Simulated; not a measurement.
Reaction (ligand exchange at the Si–N bond): `CN([SiH2]F)[SiH2]Cl` + `CC(N)=O` → `CC(=O)N[SiH2]Cl` + `CN[SiH2]F`

Isolated molecules relaxed with PBE0-D4/def2-TZVP; ΔE leaves out vibrations. CCSD(T)/CBS adds triple-zeta CCSD(T) − MP2 to the extrapolated MP2 energy (def2 sets, frozen cores). DFT in def2-TZVPP. B3LYP here is the variant with VWN-RPA as its local correlation; programs differ in this. Each species was taken in one conformer, which may not be the lowest.

Problem. Is it downhill or uphill in electronic energy at CCSD(T)/CBS, and by how much? (Best estimate.)

Solution. The program gave: Nearly level: ΔE = +0.02 eV.

Problem. What do these levels give: PBE-D4, PBE0-D4, ωB97X-V, ωB97M-V, B2PLYP, r2SCAN, PBE0, B3LYP, HF/def2-TZVPP, SCS-MP2/def2-TZVPP, SCS-MP2/def2-QZVPP, HF/CBS(def2)? (Best estimate.)

Solution. The program gave: PBE-D4 0.03, PBE0-D4 0.03, ωB97X-V 0.02, ωB97M-V 0.01, B2PLYP 0.01, r2SCAN 0.02, PBE0 0.00, B3LYP 0.00, HF/def2-TZVPP -0.01, SCS-MP2/def2-TZVPP 0.02, SCS-MP2/def2-QZVPP 0.02, HF/CBS(def2) -0.01 eV.

Largest T1 diagnostic among the species: 0.014.

The D4 term adds +0.05 eV with B3LYP and +0.03 eV with PBE0; it sums over pairs of atoms, weighted by their polarisabilities, and B3LYP, whose exchange is more repulsive, gets the larger term. In def2-TZVPP, CCSD(T) changes the Hartree–Fock value by +0.03 eV (the triples alone add +0.01 eV) and MP2 changes it by +0.05 eV.

Wall times of runs on species here (9 to 13 atoms): PBE0-D4/def2-TZVPP single point (4 runs), 1.5 to 7 s each on 2 to 4 threads, plus one NVIDIA H100 GPU for 2 of the runs; PBE0-D4/def2-TZVP vibrational analysis (2 runs), 54 s to 3.2 min each on 2 to 4 threads. They ran on AMD EPYC 7R13 or Arm Neoverse V1. The hosts and some GPUs were shared, so the times are rough. The program was a development build.
